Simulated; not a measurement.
`BN=CO` and `C#C/N=C/O` differ in one atom or group.

PBE0-D4/def2-TZVP geometries, multiplicity 1. Each molecule was computed in one conformer, which needn't be the lowest.

```json
{"property": "size of the dipole moment (B3LYP/def2-TZVPP) / D", "`BN=CO`": "1.28"}
{"property": "HOMO energy (B3LYP/def2-TZVPP) / eV", "`BN=CO`": "-7.63"}
{"property": "HOMO–LUMO gap (PBE0/def2-TZVPP) / eV", "`BN=CO`": "7.66"}
{"property": "HOMO–LUMO gap (ωB97M-V/def2-TZVPP) / eV", "`BN=CO`": "11.69"}
{"property": "HOMO energy (PBE/def2-TZVPP) / eV", "`BN=CO`": "-6.54"}
{"property": "LUMO energy (PBE0/def2-TZVPP) / eV", "`BN=CO`": "-0.16"}
```

Give the same properties after the change, and the shifts. (An estimate is asked.)

The calculation gave: 
```csv
property,`C#C/N=C/O`,shift
size of the dipole moment (B3LYP/def2-TZVPP) / D,1.30,0.02
HOMO energy (B3LYP/def2-TZVPP) / eV,-6.90,0.73
HOMO–LUMO gap (PBE0/def2-TZVPP) / eV,6.22,-1.44
HOMO–LUMO gap (ωB97M-V/def2-TZVPP) / eV,10.53,-1.16
HOMO energy (PBE/def2-TZVPP) / eV,-5.93,0.61
LUMO energy (PBE0/def2-TZVPP) / eV,-0.89,-0.73
```

With PBE0 the HOMO rises by 0.71 eV and the LUMO falls by 0.73 eV, so the gap narrows by about 1.44 eV. PBE moves the HOMO by 0.61 eV and ωB97M-V by 0.81 eV. Dipoles are sizes alone; their direction can turn.

B3LYP here is the variant with VWN-RPA as its local correlation; programs differ in this.

Positive LUMOs are unbound, so they and the gaps depend on the basis.

Wall-clock times of runs on species here (8 atoms): PBE0-D4/def2-TZVPP single point (2 runs), 0.85 to 3.5 s each; B97M-V/def2-TZVPP single point (2 runs), 1.8 to 11 s each; PBE0-D4/def2-TZVP relaxation (2 runs), 9.5 to 36 s each; PBE0-D4/def2-TZVP vibrational analysis (2 runs), 32 s to 2 min each. They ran on 2 to 4 threads of Arm Neoverse N1 (where recorded). Some hosts were shared, so the times are rough. The program was a development build.
